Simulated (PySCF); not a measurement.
Al(F)2(SMe) (CH₃AlF₂S), SMILES [S]([Al]([F])[F])C. Atoms are numbered in the order given.

```xyz
8

Al    -0.0384    -0.8094     0.0000
F      0.8473    -2.2065     0.0000
F     -1.6958    -0.9098     0.0000
S      0.9025     1.1269     0.0000
C     -0.6044     2.2072     0.0000
H     -1.5289     1.6166     0.0000
H     -0.5738     2.8400     0.8966
H     -0.5738     2.8400    -0.8966
```
Charge 0, spin multiplicity 1.

Coordinates come from a B3LYP-D3(BJ)/def2-SVP optimisation. The structure was generated by enumeration; whether it is a known compound was not checked. Other conformers were not sampled.

All values below come from CAM-B3LYP/def2-TZVP run with PySCF.

ESP charges are fitted to the potential on shells at 1.4 to 2.0 van der Waals radii. Atomic charges (e):

```csv
atom,meta-Löwdin,Löwdin,IAO,ESP fit,Mulliken
Al1,1.23,-0.26,1.35,1.01,0.74
F2,-0.53,-0.02,-0.57,-0.40,-0.33
F3,-0.54,-0.02,-0.57,-0.39,-0.34
S4,-0.21,0.43,-0.23,-0.36,-0.18
C5,-0.37,-0.47,-0.47,-0.13,-0.34
H6,0.14,0.12,0.16,0.05,0.16
H7,0.13,0.11,0.16,0.11,0.15
H8,0.13,0.11,0.16,0.11,0.15
```
